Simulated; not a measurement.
Reaction (ligand exchange at the Si–O bond): `[CH3][In]([F])[O][SiH3]` + `C=CCN` → `C=CCN[SiH3]` + `[CH3][In]([OH])[F]`

Computed with an electronic-structure code on PBE0-D4/def2-TZVP structures; ΔE is electronic, products minus reactants. CCSD(T)/CBS adds triple-zeta CCSD(T) − MP2 to the extrapolated MP2 energy (def2 sets, frozen cores). Functionals use def2-TZVPP. Elements past krypton have def2 core potentials. For In outer-core shells are correlated without core-valence functions, which leaves a few kJ/mol of doubt a bond. One conformer a species, not always the lowest.

`[CH3][In]([F])[O][SiH3]`:

Z-matrix (Å, degrees):
```
C
In 1 2.119
H 1 1.090 2 108.7
H 1 1.089 2 109.4 3 119.5
H 1 1.088 2 109.1 3 -119.4
F 2 1.946 1 123.8 3 91.7
O 2 1.970 1 130.3 3 -88.2
Si 7 1.625 2 137.9 1 -1.7
H 8 1.489 7 110.7 2 118.5
H 8 1.497 7 111.3 2 -1.2
H 8 1.488 7 110.7 2 -121.0
```

`C=CCN`:

Cartesian coordinates in Å:
```
C -1.856 -0.106 0.096
C -0.652 -0.111 -0.456
C 0.629 -0.302 0.286
N 1.542 0.810 0.040
H -2.754 0.017 -0.499
H -1.987 -0.226 1.167
H -0.561 0.017 -1.534
H 1.051 -1.281 0.000
H 0.421 -0.348 1.359
H 2.431 0.640 0.494
H 1.734 0.890 -0.952
```

`C=CCN[SiH3]`:

Cartesian coordinates in Å:
```
C 2.550 -0.458 0.093
C 1.245 -0.555 0.304
C 0.202 -0.272 -0.731
N -0.719 0.780 -0.341
Si -2.249 0.490 0.382
H 2.943 -0.174 -0.879
H 3.272 -0.660 0.875
H 0.872 -0.830 1.289
H -0.386 -1.180 -0.918
H 0.689 -0.022 -1.681
H -0.256 1.654 -0.144
H -3.016 -0.440 -0.489
H -2.208 -0.133 1.741
H -2.939 1.801 0.499
```

`[CH3][In]([OH])[F]`:

Z-matrix (Å, degrees):
```
C
In 1 2.126
H 1 1.090 2 109.6
H 1 1.088 2 108.5 3 120.0
H 1 1.090 2 109.7 3 -119.9
O 2 1.973 1 135.6 3 61.7
F 2 1.952 1 118.5 3 -118.3
H 6 0.960 2 113.5 1 0.0
```

Is it downhill or uphill in electronic energy at CCSD(T)/CBS, and by how much? (Best estimate.)

The calculation gave: Uphill: ΔE = +56.0 kJ/mol.

What do these levels give: BLYP-D4, r2SCANh-D4, CAM-B3LYP-D4, PBE-QIDH, PBE, revPBE, r2SCAN, PBE0, LC-ωPBE, CCSD/def2-SVP, MP2/def2-TZVPP, MP2/def2-QZVPP? (An estimate is asked.)

The calculation gave: BLYP-D4 45.4, r2SCANh-D4 53.0, CAM-B3LYP-D4 54.0, PBE-QIDH 54.6, PBE 44.1, revPBE 46.1, r2SCAN 52.3, PBE0 50.1, LC-ωPBE 52.0, CCSD/def2-SVP 60.5, MP2/def2-TZVPP 54.8, MP2/def2-QZVPP 54.9 kJ/mol.

Largest T1 diagnostic among the species: 0.016.

The D4 term adds −3.5 kJ/mol with B3LYP and −1.9 kJ/mol with PBE0; it sums over pairs of atoms, weighted by their polarisabilities, and B3LYP, whose exchange is more repulsive, gets the larger term. In def2-TZVPP, CCSD(T) changes the Hartree–Fock value by −16.0 kJ/mol (the triples alone add −2.4 kJ/mol) and MP2 changes it by −17.8 kJ/mol.

B3LYP here is the variant with VWN-RPA as its local correlation; programs differ in this.

Wall-clock times of runs on species here (8 to 14 atoms): BLYP-D4/def2-TZVPP single point (4 runs), 1.5 to 6.5 s each on 2 to 4 threads; CAM-B3LYP-D4/def2-TZVPP single point (4 runs), 2.3 to 17 s each on 2 to 4 threads; B3LYP-D4/def2-TZVPP single point (4 runs), 3.2 to 17 s each on 2 to 4 threads; CCSD(T)/def2-SVP single point (4 runs), 2.7 to 28 s each on 2 to 4 threads; PBE0-D4/def2-TZVP relaxation (4 runs), 14 s to 1.8 min each on 2 to 4 threads, plus one NVIDIA H100 GPU for one of the runs; PBE0-D4/def2-TZVP vibrational analysis (4 runs), 86 s to 4.2 min each on 2 to 4 threads, plus one NVIDIA H100 GPU for one of the runs. The processor wasn't recorded. Some GPUs were shared, so the times are rough. The program was a development build.
